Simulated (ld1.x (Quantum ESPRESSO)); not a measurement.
Building the ultrasoft potential for tin (Sn) (PBE, scalar-relativistic).

```
Element                 : Sn (Z = 50)
Generator               : ld1.x (Quantum ESPRESSO) 7.5
Type                    : ultrasoft
Functional              : PBE
Relativity              : scalar-relativistic
Frozen core             : [Ar] 3d10
Valence charge          : 22
Reference configuration : 4s2 4p6 4d10 5s2 5p2
Partial waves           : 4s (bound): rcut 1.05, rcutus 1.20 bohr; 5s (bound): rcut 1.05, rcutus 1.20 bohr; 4p (bound): rcut 1.30, rcutus 1.55 bohr; 5p (bound): rcut 1.30, rcutus 1.55 bohr; 4d (bound): rcut 1.55, rcutus 1.65 bohr; 4d channel at -1.2 Ry: rcut 1.55, rcutus 1.65 bohr
Local potential         : all-electron potential smoothed inside 1.15 bohr (lloc = -1)
Core correction         : none
Augmentation charge     : built from norm-conserving waves at rcut, not smoothed further
```

All-electron outer shells of the reference configuration (PBE, scalar-relativistic, ld1.x):

```
shell  level (eV)  outermost node (bohr)  outermost maximum (bohr)
   3p     -698.81                   0.14                      0.30
   3d     -473.43                      –                      0.25
   4s     -133.93                   0.40                      0.74
   4p      -89.70                   0.41                      0.79
   4d      -25.84                   0.39                      0.88
   5s      -10.55                   0.98                      2.01
   5p       -3.69                   1.09                      2.55
```

**Question.** Is the overlap operator S = 1 + Σ q|β⟩⟨β| positive definite (Bessel basis up to 400 Ry)?

**Answer.** No: its lowest eigenvalue is -0.199, in the p channel, so the generalised eigenproblem breaks down once the basis is large enough.

Its largest configuration-test error is +4591 meV (4s2 4p6 4d10 5s1 5p0), which is poor. Test run stopped at test 7 of 7 (negative rho).

A Bessel basis up to 400 Ry misses an occupied level by 1.15 Ry, so cutoffs and ghosts were not judged. Its overlap operator is not positive definite in a basis up to 400 Ry (lowest eigenvalue p -0.20), so the file is unfit for use: the generalised eigenproblem breaks down once the basis is large enough, and its test numbers describe a broken file. The potential misses its own reference levels by up to 3.7 eV, so it is not fit for use.

The run behind this took 3.3 s of wall time on one thread (processor not recorded).
